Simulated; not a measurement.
A set of 12 reactions (substitution), with CCSD(T)/CBS values in kJ/mol:

```csv
reaction,ΔE
`[BH2][AlH][CH2][SiH3]` + `OBF` → `FBOC[SiH3]` + `[BH2][AlH2]`,127.0
`CC1OC[Se]1` + `C[O][SnH]([SH])[Cl]` → `C[O][SnH]([Cl])[S]C` + `C1OC[Se]1`,40.5
`BCBCl` + `B[NH][AlH2]` → `BC[N](B)[AlH2]` + `BCl`,110.0
`C[CH2][Mg][NH2]` + `[SiH3]S` → `CCS[SiH3]` + `[NH2][MgH]`,17.9
`C[SiH2]OC(F)(F)F` + `O[SiH2][AlH2]` → `CO[SiH2][AlH2]` + `FC(F)(F)O[SiH3]`,106.4
`C=NC(O)O` + `C[SeH]` → `C[Se]C(O)O` + `C=N`,17.6
`CCCCCO` + CH₃NH₂ → `CCCNC` + `CCO`,20.7
`CC(C)O[SiH2]Cl` + `C=C(C)C(=O)O` → `C=C(C)C(=O)OC` + `CCO[SiH2]Cl`,58.4
`BCN[SiH2]C` + `[NH2][GeH3]` → `BC[NH][GeH3]` + `C[SiH2]N`,9.1
`CC#COC=S` + `OC=S` → `S=COC=S` + `CC#CO`,6.5
`C/C=C(\F)CF` + `[NH2][Ga]([NH2])[OH]` → `C[O][Ga]([NH2])[NH2]` + `C=C(F)CF`,71.5
`C=[CH][SnH]([CH3])[F]` + `O[SiH2][S][GeH3]` → `CO[SiH2][S][GeH3]` + `C=[CH][SnH2][F]`,97.0
```

Computed with an electronic-structure code on PBE0-D4/def2-TZVP structures; ΔE is electronic, products minus reactants. CCSD(T)/CBS adds triple-zeta CCSD(T) − MP2 to the extrapolated MP2 energy (def2 sets, frozen cores). This one scheme is used for every species. DFT in def2-TZVPP. B3LYP here is the variant with VWN-RPA as its local correlation; programs differ in this. def2 core potentials past Kr. For Ga, Ge, Mg, Se, Sn outer-core shells are correlated without core-valence functions, which leaves a few kJ/mol of doubt a bond. Scalar relativity is left out up to krypton. One conformer a species, not always the lowest.

Question: Give the mean, mean absolute and largest difference (level minus CCSD(T)/CBS, kJ/mol) for: PBE-D4, r2SCAN-D4, ωB97X-V, ωB97M-V, PBE, r2SCAN, PBE0, B3LYP, MP2/def2-TZVPP, SCS-MP2/def2-TZVPP, CCSD/def2-TZVPP, CCSD(T)/def2-TZVPP, HF/def2-QZVPP, MP2/def2-QZVPP. (Best estimate.)

Answer: The calculation gave: 
```
             level  mean  mean absolute  largest
            PBE-D4  -3.7            4.6    -11.1
         r2SCAN-D4  -1.4            4.0     -8.7
           ωB97X-V  -4.1            5.7    -14.9
           ωB97M-V  -2.0            2.8    -10.3
               PBE  -3.0            4.7    -12.0
            r2SCAN  -1.2            4.1     -8.4
              PBE0  -1.5            3.6     -9.4
             B3LYP  -4.2            6.2    -14.0
    MP2/def2-TZVPP   1.5            2.4      7.6
SCS-MP2/def2-TZVPP  -1.8            2.9     -6.2
   CCSD/def2-TZVPP  -1.3            3.3     -8.4
CCSD(T)/def2-TZVPP  -1.6            2.6     -6.7
     HF/def2-QZVPP  -5.0           11.7    -23.8
    MP2/def2-QZVPP   2.4            3.2      8.9
```

The largest T1 diagnostic in the set is 0.018, for `S=COC=S` (customary mark 0.02).

CCSD(T)/CBS is a level of theory with its own doubt, and the functionals carry their triple-zeta basis error, so these figures describe this set and don't rank the functionals.

Wall-clock times of runs on species here (4 to 18 atoms): PBE-D4/def2-TZVPP single point (48 runs), 0.6 to 16 s each on 2 to 4 threads, plus one NVIDIA H100 GPU for 6 of the runs; r2SCAN-D4/def2-TZVPP single point (48 runs), 1.1 to 20 s each on 2 to 4 threads, plus one NVIDIA H100 GPU for 6 of the runs; wB97X-V/def2-TZVPP single point (48 runs), 1.5 to 27 s each on 2 to 4 threads, plus one NVIDIA H100 GPU for 6 of the runs; MP2/def2-QZVPP single point (41 runs), 4.3 to 75 s each on 2 to 4 threads, plus one NVIDIA H100 GPU for 6 of the runs; CCSD(T)/def2-QZVPP single point (7 runs), 6.5 s to 3.7 min each on 2 threads, plus one NVIDIA H100 GPU for one of the runs; PBE0-D4/def2-TZVP vibrational analysis (38 runs), 3.1 s to 8.5 min each on 2 to 4 threads. They ran on various AMD EPYC, Arm Neoverse and Intel Xeon processors (where recorded). Some hosts and some GPUs were shared, and the program was a development build.
